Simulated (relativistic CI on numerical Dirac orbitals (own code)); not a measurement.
Sensitivity of the levels of Pa2+ to α and to the nuclear radius

Method of calculation: Dirac-Coulomb-Breit CI, KLI orbitals optimised for each configuration, valence Slater integrals scaled by 0.85, P86 correlation energy added to each configuration, derivatives by finite differences, QED left out (own radial code, finite nucleus).

Configuration list (outside the closed core [Rn]): 5f2.6d, 5f.6d2, 5f3, 6d3, 5f.7s2, 5f2.7p, 6d2.7s, 5f.6d.7p. Levels of other configurations are missing.

With x = (α/α₀)² − 1 an excitation energy changes as ω = ω₀ + qx; K = 2q/ω₀ is the relative enhancement. Terms are leading LS components, so labels can repeat. The field-shift factor is F = δν/δ⟨r²⟩ for the transition from the lowest level.

Lowest level 5f2.6d 4K_11/2.

```
         Level  ω₀ (cm⁻¹)  q (cm⁻¹)         K  F (GHz/fm²)
 5f2.6d 2H_9/2     2694.3      1970      1.46       0.0445
 5f2.6d 4G_5/2     2709.1       248     0.183         1.02
5f2.6d 4K_13/2     3905.7      2061      1.06         2.56
 5f2.6d 2H_9/2     4080.6      2415      1.18         1.92
 5f2.6d 4H_7/2     4201.8    -8.697  -0.00414         1.41
5f2.6d 2H_11/2     4206.0      2332      1.11         2.48
5f.6d2 4I°_9/2     5339.3    -15210      -5.7         13.9
 5f2.6d 4G_7/2     5366.1      1986      0.74         2.76
5f2.6d 4I_11/2     6292.6      3646      1.16         1.66
 5f2.6d 4H_9/2     7074.0      1874      0.53         3.41
5f.6d2 4H°_7/2     7193.4    -38140     -10.6         35.4
5f2.6d 4K_15/2     7732.2      4125      1.07         4.93
 5f2.6d 2F_5/2     8281.8      1824      0.44         3.17
```

For a near-neutral ion this model can misplace configurations by up to about 10,000 cm⁻¹ (more where the count of f electrons changes) and terms by 10 to 25 % of their spread. Rates follow the energies as ν³ (E1, M1) or ν⁵ (E2), so they and the lifetimes can be off by large factors. The fine structure of a lone outer electron comes out too small, for d and f at times inverted, and misplaced configurations move strength between like terms.
